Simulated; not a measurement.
Reactions of C₁₂H₂₆ (`CCCCCCCCCCCC`).

Calculated with an electronic-structure code (gas phase, PBE0-D4/def2-TZVP geometries, no zero-point term in ΔE). CBS: MP2 limit from def2 TZ/QZ plus the TZ coupled-cluster correction, frozen cores. This one scheme is used for every species. DFT in def2-TZVPP. For Br, Se outer-core shells are correlated without core-valence functions, which leaves a few kJ/mol of doubt a bond. Scalar relativity is left out up to krypton. One conformer a species, not always the lowest.

| reaction | MP2/CBS(def2) (kJ/mol) | HF/CBS(def2) (kJ/mol) | ωB97M-V (kJ/mol) |
| --- | --- | --- | --- |
| `CCCCCCCCCCCC` + H₂S → `CCCCCS` + `CCCCCCC` | 1 | -18 | 3 |
| `CCCCCCCCCCCC` + HBr → `CCCBr` + `CCCCCCCCC` | 8 | -5 | 11 |
| `CCCCCCCCCCCC` + `CCO` → `CCCCCCCCO` + `CCCCCC` | 9 | 1 | 8 |
| `CCCCCCCCCCCC` + CH₃SH → `CCCCCCCCCCS` + `CCC` | -8 | -25 | -5 |
| `CCCCCCCCCCCC` + `CCCCCCCC` → `CCCCCCCCCCC` + `CCCCCCCCC` | 6 | 0 | 6 |
| `CCCCCCCCCCCC` + H₂O → `CCCCCCCCO` + `CCCC` | 61 | 16 | 45 |
| `CCCCCCCCCCCC` + `O=C1C=CC(=O)O1` → `CC1=CC(=O)OC1=O` + `CCCCCCCCCCC` | -33 | -44 | -32 |
| `CCCCCCCCCCCC` + CH₃NH₂ → `CCCCNC` + `CCCCCCCC` | 18 | -6 | 14 |
| `CCCCCCCCCCCC` + `N=C=[Se]` → `CN=C=[Se]` + `CCCCCCCCCCC` | 7 | -26 | 6 |

Give the CCSD(T)/CBS values in the same order. (An estimate is asked.)

The calculation gave: 3, 10, 8, -8, 6, 53, -30, 16, 9 kJ/mol.

Largest T1 diagnostic: 0.017, for `O=C1C=CC(=O)O1`.

Wall-clock times of runs on species here: PBE0-D4/def2-TZVP vibrational analysis (12 runs), 0.8 s to 3.1 min each. They ran on 2 to 4 threads of various AMD EPYC, Arm Neoverse and Intel Xeon processors (where recorded), plus one NVIDIA H100 GPU for one of the runs. Some shared hosts and GPUs; development build.
